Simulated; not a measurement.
Reaction (substitution at a C–C bond): `CC(=N)C(C)=O` + `[F][In]([F])[SeH]` → `C[Se][In]([F])[F]` + `CC(=N)C=O`

Computed with an electronic-structure code on PBE0-D4/def2-TZVP structures; ΔE is electronic, products minus reactants. CCSD(T)/CBS adds triple-zeta CCSD(T) − MP2 to the extrapolated MP2 energy (def2 sets, frozen cores). Functionals use def2-TZVPP. def2 core potentials past Kr. For In, Se outer-core shells are correlated without core-valence functions, which leaves a few kJ/mol of doubt a bond. Scalar relativity is left out up to krypton. One conformer a species, not always the lowest.

`CC(=N)C(C)=O`:

Z-matrix (Å, degrees):
```
C
C 1 1.493
H 1 1.092 2 110.3
H 1 1.092 2 110.3 3 -116.8
H 1 1.090 2 110.9 3 121.6
N 2 1.268 1 127.2 3 -121.5
C 2 1.516 1 115.9 3 58.5
H 6 1.021 2 111.0 1 -0.0
C 7 1.496 2 117.7 1 -179.9
O 7 1.208 2 119.1 1 0.1
H 9 1.092 7 110.1 2 58.8
H 9 1.088 7 109.3 2 -179.5
H 9 1.092 7 110.2 2 -57.7
```

`[F][In]([F])[SeH]`:

Z-matrix (Å, degrees):
```
In
F 1 1.934
Se 1 2.459 2 124.0
F 1 1.932 2 111.5 3 180.0
H 3 1.471 1 89.9 2 -0.0
```

`C[Se][In]([F])[F]`:

Cartesian coordinates in Å:
```
C 0.485 -1.456 0.022
Se 1.476 0.209 0.354
In -0.394 1.764 0.018
F -2.159 1.091 -0.438
F -0.408 3.693 0.141
H 0.087 -1.472 -0.989
H 1.222 -2.248 0.140
H -0.310 -1.582 0.751
```

`CC(=N)C=O`:

Cartesian coordinates in Å:
```
C -0.370 0.295 -1.225
C 0.309 -0.233 -0.009
N 1.318 -0.993 -0.067
C -0.264 0.182 1.331
O 0.202 -0.185 2.373
H -0.370 1.390 -1.223
H 0.133 -0.063 -2.121
H -1.418 -0.020 -1.249
H 1.610 -1.226 0.888
H -1.149 0.852 1.302
```

CCSD(T)/CBS gives +0.47 eV.

(1) Another level gave +0.45 eV. Which?
A. BLYP-D4/def2-TZVPP
B. MP2/def2-TZVPP
C. PBE0/def2-TZVPP
D. r2SCAN0-D4/def2-TZVPP

Largest T1 diagnostic among the species: 0.015.

Results:

(1) B. MP2/def2-TZVPP 0.45, PBE0 0.50, BLYP-D4 0.40, r2SCAN0-D4 0.55 eV.

From BLYP to BHLYP (50 % exact exchange), in def2-TZVPP and without D4, ΔE moves by +0.13 eV. Leaving LDA and LC-ωPBE aside and taking each functional with its dispersion term where it has one, the values, not all of them listed here, spread over 0.15 eV, from BLYP-D4 to B97M-V. LDA lies +0.16 eV from PBE without D4. At CCSD(T), def2-SVP lies +0.15 eV from the extrapolated value and def2-TZVPP +0.00 eV.

CCSD(T)/CBS has its own doubt, a few kJ/mol and more with outer-core shells, so smaller differences from it don't rank the levels.

Wall times of runs on species here (5 to 13 atoms): BLYP-D4/def2-TZVPP single point (4 runs), 1.9 to 2.6 s each on 2 to 4 threads; PBE0-D4/def2-TZVPP single point (4 runs), 2.8 to 3.5 s each on 2 to 4 threads; r2SCAN0-D4/def2-TZVPP single point (4 runs), 4.2 to 6.5 s each on 2 to 4 threads; CCSD(T)/def2-SVP single point (4 runs), 6 to 12 s each on 2 to 4 threads; PBE0-D4/def2-TZVP relaxation (4 runs), 27 to 72 s each on 2 to 4 threads; CCSD(T)/def2-TZVPP single point (4 runs), 3.9 s to 6.2 min each on 2 to 4 threads, plus one NVIDIA H100 GPU for one of the runs. They ran on various AMD EPYC, Arm Neoverse and Intel Xeon processors. The hosts and some GPUs were shared with other jobs. The program was a development build.
